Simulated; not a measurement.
Start from `C/N=C(\C)S` and change one atom or group to get `CC1=[N+](C)[AlH2-][N]1C`.

PBE0-D4/def2-TZVP geometries, multiplicity 1. Each molecule was computed in one conformer, which needn't be the lowest.

| property | `C/N=C(\C)S` |
| --- | --- |
| HOMO–LUMO gap (ωB97M-V/def2-TZVPP) / eV | 11.12 |
| HOMO energy (B3LYP/def2-TZVPP) / eV | -6.64 |
| LUMO energy (B3LYP/def2-TZVPP) / eV | -0.30 |
| size of the dipole moment (PBE/def2-TZVPP) / D | 1.74 |
| LUMO energy (PBE0/def2-TZVPP) / eV | -0.07 |
| HOMO energy (PBE0/def2-TZVPP) / eV | -6.86 |

(1) Give the same properties after the change, and the shifts. (Estimate.)

Results:

(1) The program gave:
```csv
property,`CC1=[N+](C)[AlH2-][N]1C`,shift
HOMO–LUMO gap (ωB97M-V/def2-TZVPP) / eV,10.53,-0.59
HOMO energy (B3LYP/def2-TZVPP) / eV,-6.16,0.48
LUMO energy (B3LYP/def2-TZVPP) / eV,-0.22,0.08
size of the dipole moment (PBE/def2-TZVPP) / D,4.37,2.63
LUMO energy (PBE0/def2-TZVPP) / eV,0.02,0.09
HOMO energy (PBE0/def2-TZVPP) / eV,-6.37,0.49
```

With PBE0 the HOMO rises by 0.49 eV and the LUMO rises by 0.09 eV, so the gap narrows by about 0.40 eV. PBE moves the HOMO by 0.53 eV and ωB97M-V by 0.41 eV. Dipoles are sizes alone; their direction can turn.

B3LYP here is the variant with VWN-RPA as its local correlation; programs differ in this.

Positive LUMOs are unbound, so they and the gaps depend on the basis.

Wall-clock times of runs on species here (12 to 18 atoms): PBE0-D4/def2-TZVPP single point (2 runs), 3.1 to 20 s each on 2 to 4 threads, plus one NVIDIA H100 GPU for one of the runs; PBE0-D4/def2-TZVP relaxation (2 runs), 31 to 50 s each on 2 to 4 threads, plus one NVIDIA H100 GPU for one of the runs. They ran on AMD EPYC 7R13 or Arm Neoverse V1. The hosts and some GPUs were shared, and the program was a development build.
